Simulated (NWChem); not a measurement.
```csv
,SMILES,formula,geometry optimised at
A,[NH2][Be][GeH3],BeGeNH5,B3LYP/6-31G* (spherical d)
B,[BeH][O]C,CH4BeO,PBE-D3(BJ)/def2-SVP
C,[NH2][Mg][NH2],MgN2H4,PBE0/def2-SVP
D,OB(O)[SiH3],BSiH5O2,PBE0/def2-SVP
```

Task: Rank by dipole moment, lowest first, as NWChem gives it at BLYP/def2-TZVP. Flexible species stand in one conformer each, which need not be the lowest.

Result: C (0.00 D), B (1.75 D), A (2.64 D), D (3.34 D)
